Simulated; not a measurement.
Trial structure: Ge(Me)3Cl (intended: SMILES [CH3][Ge]([CH3])([CH3])[Cl]), torsions set: C1-Ge2-C3-H9 = 0 deg, C1-Ge2-C4-H12 = -60 deg.

```xyz
14

C     -0.6325     1.7357    -0.5060
Ge     0.0736     0.1003     0.3905
C      1.8196    -0.4881    -0.3752
C     -1.2734    -1.3711     0.4126
Cl     0.4469     0.6335     2.4221
H     -0.9054     1.5190    -1.5351
H     -1.5122     2.1031     0.0138
H      0.1177     2.5216    -0.5049
H      2.1228     0.1841    -1.1766
H      2.5921    -0.4875     0.3874
H      1.7358    -1.4930    -0.7823
H     -2.1665    -1.0590     0.9463
H     -0.8637    -2.2496     0.9069
H     -1.5544    -1.6488    -0.5999
```
Charge 0, spin multiplicity 1.

Question: Does this structure survive relaxation with PBE0/def2-TZVP, restricted as run, and what comes out?

Answer: After 17 energy evaluations the energy has fallen by 2.64 kcal/mol and the intended bonds are there. The end point (C3v): minimum. The set torsions now read 56, -56°.

Final geometry:
```xyz
14

C     -0.6665     1.6533    -0.5925
Ge     0.0723     0.1158     0.3459
C      1.7760    -0.4672    -0.3943
C     -1.2065    -1.3413     0.5235
Cl     0.4985     0.7961     2.3771
H     -0.9040     1.3859    -1.6246
H     -1.5775     1.9927    -0.0985
H      0.0542     2.4717    -0.5982
H      2.4858     0.3608    -0.4001
H      2.1889    -1.2781     0.2066
H      1.6398    -0.8216    -1.4186
H     -2.1132    -0.9871     1.0152
H     -0.7774    -2.1474     1.1195
H     -1.4701    -1.7333    -0.4615
```

Bonds are judged by distance (1.2 times the sum of covalent radii, 1.32 for bridging hydrogen, 1.5 where pieces are held stiffly; atoms across a flat four-ring of two O, N, S or halogen bridges, and doubly bridged s-block atoms, are not joined).
